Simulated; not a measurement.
All-electron atom: the lithium ion Li2+ in 2s1 (not the ground configuration). Method: non-relativistic Kohn-Sham, LDA (Slater exchange, Perdew-Wang correlation), spin-unpolarised, spherical densities, point nucleus; without spin polarisation the odd electron is poorly described; computed with a radial shooting solver on a logarithmic mesh with Libxc functionals.

Unscreened Slater integrals over Kohn-Sham orbitals (eV). Empty in this configuration: 1s.

\begin{tabular}{lr}
integral & value \\ \hline
F0(2s,2s) & 12.152 \\
F0(2s,1s) & 16.944 \\
G0(2s,1s) & 1.7261 \\
F0(1s,1s) & 52.164 \\
\end{tabular}

The calculation behind this needed 0.03 s of wall time on one thread (processor not recorded).
